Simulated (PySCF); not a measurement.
Al(H)(Me)2(NH3) (C₂H₁₀AlN), SMILES N.[CH3][AlH][CH3] (of its parts, which are bonded in the computed structure), neutral, multiplicity 1. Atoms are numbered in the order given.

```xyz
14

Al     0.5015     0.1988     0.0000
H      2.0756    -0.1327     0.0000
C     -0.2880     0.8553     1.6989
H      0.0428     0.2826     2.5848
H      0.0017     1.9047     1.8890
H     -1.3939     0.8396     1.6914
C     -0.2880     0.8553    -1.6989
H      0.0017     1.9047    -1.8890
H      0.0428     0.2826    -2.5848
H     -1.3939     0.8396    -1.6914
N     -0.2067    -1.7708     0.0000
H      0.1181    -2.2827    -0.8239
H      0.1181    -2.2827     0.8239
H     -1.2292    -1.8081     0.0000
```

Geometry: B3LYP-D3(BJ)/def2-SVP. The structure was generated by enumeration; whether it is a known compound was not checked.

Level of theory: PBE/def2-TZVP in PySCF.

ESP charges are fitted to the potential on shells at 1.4 to 2.0 van der Waals radii. Atomic charges (e):

| atom | meta-Löwdin | ESP fit | IAO | Löwdin | Mulliken |
|---|---|---|---|---|---|
| Al1 | 0.54 | 0.99 | 0.76 | -0.08 | 0.34 |
| H2 | -0.18 | -0.40 | -0.24 | -0.12 | -0.14 |
| C3 | -0.66 | -0.83 | -0.81 | -0.52 | -0.60 |
| H4 | 0.11 | 0.14 | 0.14 | 0.12 | 0.11 |
| H5 | 0.12 | 0.15 | 0.15 | 0.13 | 0.12 |
| H6 | 0.10 | 0.15 | 0.13 | 0.12 | 0.11 |
| C7 | -0.66 | -0.83 | -0.81 | -0.52 | -0.60 |
| H8 | 0.12 | 0.15 | 0.15 | 0.13 | 0.12 |
| H9 | 0.11 | 0.14 | 0.14 | 0.12 | 0.11 |
| H10 | 0.10 | 0.15 | 0.13 | 0.12 | 0.11 |
| N11 | -0.48 | -0.76 | -0.61 | -0.07 | -0.51 |
| H12 | 0.26 | 0.32 | 0.29 | 0.18 | 0.27 |
| H13 | 0.26 | 0.32 | 0.29 | 0.18 | 0.27 |
| H14 | 0.25 | 0.33 | 0.29 | 0.18 | 0.27 |
